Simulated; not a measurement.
The nuclear charge of the astatine ion At+ is varied continuously with 84 electrons held in [Hg] 6p4. Method: scalar-relativistic Kohn-Sham, PBE, spin-polarised, spherical densities, point nucleus; open shells are filled with parallel spins first (spin-orbit coupling, left out, can overturn this in heavy ions); computed with a radial shooting solver on a logarithmic mesh with Libxc functionals. By the Hellmann-Feynman theorem dE/dZ = E(electron-nucleus)/Z, the electronic potential at the nucleus. The scalar-relativistic energy here is not variational (the density holds large components alone), so the two differ by a part that grows with Z.

| Z | E (hartree) | E(electron-nucleus)/Z (hartree) | HOMO | e(HOMO) (eV) | <r> HOMO (bohr) |
|---|---|---|---|---|---|
| 84 | -22192.7371 | -661.372 | 6p | -4.919 | 2.856 |
| 84.1 | -22259.6361 | -662.633 | 6p | -5.707 | 2.809 |
| 84.2 | -22326.6646 | -663.894 | 6p | -6.517 | 2.765 |
| 84.3 | -22393.8226 | -665.156 | 6p | -7.347 | 2.723 |
| 84.4 | -22461.1103 | -666.419 | 6p | -8.198 | 2.684 |
| 84.5 | -22528.5278 | -667.683 | 6p | -9.067 | 2.647 |
| 84.6 | -22596.0752 | -668.948 | 6p | -9.954 | 2.613 |
| 84.7 | -22663.7526 | -670.213 | 6p | -10.860 | 2.579 |
| 84.8 | -22731.5601 | -671.480 | 6p | -11.783 | 2.548 |
| 84.9 | -22799.4978 | -672.748 | 6p | -12.723 | 2.518 |
| 85 | -22867.5659 | -674.017 | 6p | -13.680 | 2.489 |
| 85.1 | -22935.7645 | -675.287 | 6p | -14.653 | 2.461 |
| 85.2 | -23004.0937 | -676.558 | 6p | -15.642 | 2.434 |
| 85.3 | -23072.5536 | -677.830 | 6p | -16.646 | 2.409 |
| 85.4 | -23141.1443 | -679.104 | 6p | -17.666 | 2.384 |
| 85.5 | -23209.8661 | -680.378 | 6p | -18.701 | 2.360 |
| 85.6 | -23278.7190 | -681.654 | 6p | -19.751 | 2.337 |
| 85.7 | -23347.7031 | -682.931 | 6p | -20.815 | 2.315 |
| 85.8 | -23416.8186 | -684.209 | 6p | -21.894 | 2.294 |
| 85.9 | -23486.0657 | -685.488 | 6p | -22.987 | 2.273 |
| 86 | -23555.4444 | -686.769 | 6p | -24.094 | 2.252 |

The central difference of E at Z = 85 is -681.333 hartree, to compare with the third column; the second derivative is -13 hartree.

Run times: 21 timed runs behind this took 0.41 to 0.44 s of wall time each (median 0.43 s), on one thread (processor not recorded).
